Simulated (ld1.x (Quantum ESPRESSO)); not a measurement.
# Rb (Z = 37): RRKJ pseudisation with PBEsol, scalar-relativistic reference atom.

ld1.x (Quantum ESPRESSO) 7.5 was run on this input:

```
&input
   title='Rb', zed=37., rel=1, dft='PBESOL', iswitch=3,
   config='[Kr] 4d-2 4f-2 5s1 5p0',
   nld=4, rlderiv=1.95, eminld=-4.0, emaxld=5.0, deld=0.02
 /
 &inputp
   pseudotype=2, tm=.false., lloc=-2, rcloc=1.15,
   nlcc=.true., rcore=0.80,
   file_pseudopw='Rb.UPF', file_wfcaegen='ae.wfc', file_wfcncgen='nc.wfc', file_beta='beta', file_chi='chi'
 /
4
4S  1  0   2.00   0.00  1.60  1.60  0.0
4P  2  1   6.00   0.00  1.80  1.80  0.0
4D  3  2  -2.00   0.20  1.35  1.35  0.0
4F  4  3  -2.00   0.15  1.70  1.70  0.0
 &test
   configts(1)='4s2 4p6 5s1 5p0'
 /
```

Command:

```bash
ld1.x < Rb.in > Rb.out
```

Output (shortened: banner, matrices, multipoles, cross overlaps and the repeated all-electron block are left out):

```
[... start of the log left out ...]
     s(2P/2P) =  1.000000  <r> =   0.1552  <r2> =    0.0294  r(max) =   0.1196
     s(3S/3S) =  1.000000  <r> =   0.5110  <r2> =    0.2999  r(max) =   0.4500
     s(3P/3P) =  1.000000  <r> =   0.5191  <r2> =    0.3150  r(max) =   0.4444
     s(4S/4S) =  1.000000  <r> =   1.4551  <r2> =    2.4163  r(max) =   1.2543
     s(4P/4P) =  1.000000  <r> =   1.7257  <r2> =    3.4616  r(max) =   1.4213
     s(3D/3D) =  1.000000  <r> =   0.5255  <r2> =    0.3385  r(max) =   0.3922
     s(5S/5S) =  1.000000  <r> =   5.2495  <r2> =   31.6614  r(max) =   4.4330
     s(5P/5P) =  1.000000  <r> =   7.5310  <r2> =   65.6566  r(max) =   6.1354

     ------------------------ End of All-electron run ------------------------

     --------------------- Generating NC pseudopotential ---------------------

      Generating local potential from pseudized AE potential:
      Matching radius rcloc =   1.1500
      Enforcing V''(0)=0 (lloc=-2)

      Local pseudo, rcloc= 1.149 Estimated cut-off energy=    23.09 Ry

      Computing core charge for nlcc:

       r > 0.81 : true rho core
       r < 0.81 : rho core = a sin(br)/r    a=  26.67  b=   3.27

      Integrated core pseudo-charge :   9.91

      Wfc   4S  rcut= 1.591  Estimated cut-off energy=       50.43 Ry
     l=   0 Node at 0.35049182
      This function has    1 nodes for 0 < r <    1.591

 %%%%%%%%%%%%%%%%%%%%%%%%%%%%%%%%%%%%%%%%%%%%%%%%%%%%%%%%%%%%%%%%%%%%%%%%%%%%%%
     Error in routine compute_phi (1):
     phi has nodes before r_c
 %%%%%%%%%%%%%%%%%%%%%%%%%%%%%%%%%%%%%%%%%%%%%%%%%%%%%%%%%%%%%%%%%%%%%%%%%%%%%%

     stopping ...
```

The run stopped because the RRKJ expansion in Bessel functions gave a pseudo-wave with a node inside its radius.

The run took about 0.14 s on one core of a shared server CPU.
